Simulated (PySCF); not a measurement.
NICS in isomers of C7H7FO2.

Definitions: NICS(0) = −σiso at the ring centroid; NICS(1) = −σiso and NICS(1)zz = −σzz at ±1 Å along the ring normal z. Level: GIAO PBE0/pcSseg-1 (PySCF, non-relativistic, gas phase) on the GFN2-xTB geometries, one conformer each. Atom numbers follow the mapped SMILES.

Task: Order these rings by mean NICS(1)zz, lowest (most negative) first (ppm).
A. ring C3–O4–C5–C7–C9 in `[CH2:1]=[CH:2][C@@H:3]1[O:4][C:5](=[O:6])[C:7]([CH3:8])=[C:9]1[F:10]`
B. ring C4–C5–O6–C7–C9 in `[CH2:1]=[CH:2][CH2:3][c:4]1[cH:5][o:6][c:7]([F:8])[c:9]1[OH:10]`
C. ring C2–C3–C4–C6–O10 in `[CH3:1][c:2]1[cH:3][c:4]([CH3:5])[c:6]([C:7](=[O:8])[F:9])[o:10]1`

Result: C (-22.5), B (-21.1), A (-5.8).

```tsv
SMILES	ring	NICS(0)	NICS(1)	NICS(1)zz	HOMA	rms pucker (Å)	ring atoms with four or more neighbours
Cc1cc(C)c(C(=O)F)o1	5-membered ring with O; formal bonds all aromatic	-10.4	-9.8	-22.5	0.52	0.00	0
C=CCc1coc(F)c1O	5-membered ring with O; formal bonds all aromatic	-14.3	-9.1	-21.1	0.42	0.00	0
C=C[C@@H]1OC(=O)C(C)=C1F	5-membered ring with O; formal bonds 1 double, 4 single	-6.7	-4.5	-5.8	–	0.01	1
```

NICS(0) gives another order. The isotropic NICS(1) gives the same order. HOMA uses Krygowski's 1993 parameters; it is left out where a ring has a four-coordinate atom, a triple bond, no multiple bond or a kind of bond without parameters. NICS(1) and NICS(1)zz are means over the two faces.

Time and hardware: 3 timed runs behind this (PBE0/pcSseg-1 NMR shielding; inputs of 17 atoms) took 33 to 76 s of wall time each, on one thread of Intel Xeon Platinum 8581C (where recorded). Some hosts were shared, so the times are rough.
